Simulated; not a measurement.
All-electron atom: Sg13+ in [Xe] 4f14 5d10 5f7 6p6 7s2 (not the ground configuration).

Calculated with a radial shooting solver on a logarithmic mesh with Libxc functionals: Dirac Kohn-Sham, LDA (Slater exchange, Perdew-Wang correlation), spin-unpolarised, spherical densities, finite nucleus; open shells fill j = l - 1/2 first; Fermi nuclear charge, rms radius 5.97 fm (estimated from 0.836 A^(1/3) + 0.57 fm).

Energy parts (eV):
part                       energy
total                 -1106461.97
kinetic                1492413.01
electron-nucleus      -2958856.83
Hartree                 376217.19
exchange-correlation    -16235.34

Orbitals (lengths in bohr, moments of r in powers of bohr; r(max) is where P^2 peaks):
| orbital | occ. | eigenvalue (eV) | r(max) | <1/r> | small-component weight |
|---|---|---|---|---|---|
| 1s1/2 | 2 | -165279.7 | 0.006087 | 162.4 | 1.79e-01 |
| 2s1/2 | 2 | -32932.92 | 0.03847 | 42.67 | 4.35e-02 |
| 2p1/2 | 2 | -32010.81 | 0.02597 | 42.96 | 4.40e-02 |
| 2p3/2 | 4 | -24049.56 | 0.03694 | 26.91 | 3.45e-02 |
| 3s1/2 | 2 | -8888.063 | 0.1099 | 15.17 | 1.52e-02 |
| 3p1/2 | 2 | -8445.395 | 0.1005 | 15.15 | 1.53e-02 |
| 3p3/2 | 4 | -6544.961 | 0.1219 | 10.88 | 1.25e-02 |
| 3d3/2 | 4 | -5847.565 | 0.09254 | 10.78 | 1.24e-02 |
| 3d5/2 | 6 | -5500.878 | 0.09794 | 10.07 | 1.17e-02 |
| 4s1/2 | 2 | -2653.351 | 0.2432 | 6.499 | 5.84e-03 |
| 4p1/2 | 2 | -2441.568 | 0.2376 | 6.410 | 5.75e-03 |
| 4p3/2 | 4 | -1910.972 | 0.2774 | 4.945 | 4.67e-03 |
| 4d3/2 | 4 | -1578.189 | 0.2634 | 4.780 | 4.45e-03 |
| 4d5/2 | 6 | -1487.617 | 0.2740 | 4.527 | 4.21e-03 |
| 4f5/2 | 6 | -1049.765 | 0.2256 | 4.307 | 3.87e-03 |
| 4f7/2 | 8 | -1023.693 | 0.2301 | 4.213 | 3.77e-03 |
| 5s1/2 | 2 | -849.3467 | 0.4872 | 3.010 | 2.16e-03 |
| 5p1/2 | 2 | -757.2792 | 0.4935 | 2.908 | 2.06e-03 |
| 5p3/2 | 4 | -607.7958 | 0.5685 | 2.352 | 1.65e-03 |
| 5d3/2 | 4 | -471.3341 | 0.5908 | 2.163 | 1.44e-03 |
| 5d5/2 | 6 | -448.5832 | 0.6123 | 2.065 | 1.36e-03 |
| 6s1/2 | 0 | -325.4383 | 0.9451 | 1.444 | 7.42e-04 |
| 6p1/2 | 2 | -289.9237 | 0.9861 | 1.364 | 6.79e-04 |
| 5f5/2 | 6 | -286.9600 | 0.6632 | 1.747 | 1.02e-03 |
| 5f7/2 | 1 | -282.0029 | 0.6742 | 1.714 | 9.89e-04 |
| 6p3/2 | 4 | -249.1854 | 1.127 | 1.152 | 5.53e-04 |
| 6d3/2 | 0 | -199.2871 | 1.250 | 1.020 | 4.54e-04 |
| 6d5/2 | 0 | -193.4160 | 1.290 | 0.9861 | 4.34e-04 |
| 7s1/2 | 2 | -166.9710 | 1.728 | 0.7956 | 3.11e-04 |

The highest occupied level is 7s1/2 at -166.97 eV. The configuration is held as typed, so some empty levels lie below it. The electron density at the nucleus is 2.042e+07 e/bohr^3. The density falls to 0.001 e/bohr^3 at r = 2.90 bohr.

Run on one thread of a shared host, so times are rough (Arm Neoverse V2): 0.18 s of CPU time, 0.18 s wall, 15 iterations on 2189 mesh points.
